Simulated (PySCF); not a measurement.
# AtI3: umbrella curve

Computed with PBE0/[At def2-SVP with ECP60, I def2-SVP with ECP28], scalar-relativistic core potentials, density fitting, no spin–orbit coupling, PySCF.

Rigid scan from the singlet minimum (At–I 2.914 Å (×3); I–At–I 120.0° (×3)). Coordinate: angle between each bond and the threefold axis, bonds fixed. Energies in kJ/mol from the minimum.

```
angle of the bonds to the threefold axis (°)  E (kJ/mol)  dipole size (D)
                                          55       234.7             1.76
                                          60       179.4             1.56
                                          65       129.1             1.34
                                          70        85.0             1.09
                                          75        49.2             0.83
                                          80        22.1             0.56
                                          85         5.6             0.28
                                          90         0.0             0.00
```

No spin–orbit coupling is included, which matters more the heavier the element.

Other isomers or separated fragments may lie lower.

Time and hardware: the PySCF run behind this (4 atoms in its input) took 18 s on 2 threads of Arm Neoverse V2. The host was shared, so the time is rough.
